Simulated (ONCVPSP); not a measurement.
## Po (Z = 84): one change to an ONCV potential, before and after

ONCVPSP 4.0.1 input, shortened (lines: element, Z, core and valence counts, functional; n l f; lmax; l rc ep ncon nbas qcut; lloc lpopt rc5 dvloc0; l nproj debl; icmod fcfact rcfact), BLYP, scalar-relativistic:

```
  Po 84.00   12    3  -106131      upf
    1    0    2.00
    2    0    2.00
    2    1    6.00
    3    0    2.00
    3    1    6.00
    3    2   10.00
    4    0    2.00
    4    1    6.00
    4    2   10.00
    4    3   14.00
    5    0    2.00
    5    1    6.00
    5    2   10.00
    6    0    2.00
    6    1    4.00
    2
    0    1.70    0.00    5    9    3.00
    1    2.10    0.00    4    7    3.60
    2    1.90    0.00    5   10    7.20
    4    5    1.60   -1.00
    0    2    3.00
    1    2    3.70
    2    2    3.70
    3    4.00    1.30
```

Change: all radii but the core radius scaled by about 0.95 (s 1.62, p 2.00, d 1.80 bohr); local potential polynomial inside 1.52 bohr (lpopt 5, dvloc0 -1 Ha).

Cutoffs: the cutoffs (Ha) at which the residual kinetic energy of the hardest occupied pseudo-wave falls to 1 and 0.1 mHa per electron; they do not see the model core or the augmentation charge, which bear on the density cutoff. Errors are all-electron minus pseudo energies relative to the spin-unpolarised reference configuration.

Predict the effect on cutoff, ghosts and configuration errors.

The potential gets harder (41 Ha and 76 Ha → 78 Ha and 90 Ha); of the 4 tests that both files solve, the error grows in 0 and shrinks in 1 by more than 15 % and 0.3 meV (median size 6.6 → 5.8 meV); neither file shows a bound ghost. A smaller radius makes the pseudo-wave follow the all-electron one further in, where it bends more sharply, so more plane waves are needed.

| quantity | base | changed |
| --- | --- | --- |
| cutoff, loose | 41 Ha | 78 Ha |
| cutoff, tight | 76 Ha | 90 Ha |
| loose cutoff by channel | s 41 Ha, p 6.6 Ha, d 23 Ha | s 78 Ha, p 6.4 Ha, d 24 Ha |
| bound ghosts | none | none |
| GHOST(+) flags under 300 eV | s at 13.4 eV, p at 85.0 eV | s at 9.0 eV, p at 74.4 eV |
| error for 5d10 6s2 6p3, meV [ΔE 9.08 eV] | -3.4 | -3.2 |
| error for 5d10 6s2 6p2, meV [ΔE 25.99 eV] | -6.9 | -6.3 |
| error for 5d10 6s2 6p1, meV [ΔE 51.49 eV] | -7.5 | -6.4 |
| error for 5d10 6s1 6p4, meV [ΔE 21.25 eV] | -6.3 | -5.3 |
| rms error of d²Exc/dni dnj with the model core, mHa | 1.68 | 1.66 |

Of two timed runs behind this, the shorter took 4.2 s of wall time and the longer 4.3 s, on one thread (processor not recorded).
